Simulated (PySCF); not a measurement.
NICS in isomers of C7H12OSi2.

Probes without a nucleus sit at each ring's centroid and 1 Å off its mean plane on both sides; NICS is minus the shielding there, NICSzz its component along the normal. Level: GIAO PBE0/pcSseg-1 (PySCF, non-relativistic, gas phase) on the GFN2-xTB geometries, one conformer each. Atom numbers follow the mapped SMILES.

Question: Order these rings by mean NICS(1)zz, lowest (most negative) first (ppm).
A. ring C5–C6–C7–C8–C9–C10 in `[CH3:1][O:2][SiH2:3][SiH2:4][c:5]1[cH:6][cH:7][cH:8][cH:9][cH:10]1`
B. ring Si3–C4–C5–Si9–O10 in `[CH:1]#[C:2][Si@H:3]1[CH:4]=[C:5]([CH:6]([CH3:7])[CH3:8])[SiH2:9][O:10]1`
C. ring C3–C4–C5–C6–C7–C10 in `[SiH3:1][CH2:2][c:3]1[cH:4][cH:5][cH:6][c:7]([O:8][SiH3:9])[cH:10]1`

Answer: A (-28.8), C (-25.8), B (-2.2).

```csv
SMILES,ring,NICS(0),NICS(1),NICS(1)zz,HOMA,rms pucker (Å),ring atoms with four or more neighbours
CO[SiH2][SiH2]c1ccccc1,6-membered carbocycle; formal bonds all aromatic,-7.9,-11.4,-28.8,1.00,0.00,0
[SiH3]Cc1cccc(O[SiH3])c1,6-membered carbocycle; formal bonds all aromatic,-9.3,-10.7,-25.8,1.00,0.00,0
C#C[Si@H]1C=C(C(C)C)[SiH2]O1,"5-membered ring with O and 2 Si; formal bonds 1 double, 4 single",-3.9,-3.1,-2.2,–,0.01,2
```

NICS(0) gives another order. The isotropic NICS(1) gives the same order. HOMA uses Krygowski's 1993 parameters; it is left out where a ring has a four-coordinate atom, a triple bond, no multiple bond or a kind of bond without parameters. NICS(1) and NICS(1)zz are means over the two faces.

Timing: 3 timed runs behind this (PBE0/pcSseg-1 NMR shielding; inputs of 22 atoms) took 58 s to 1.7 min of wall time each, on one thread of Arm Neoverse N1 or Arm Neoverse V1. The hosts were shared with other jobs, which can slow a run.
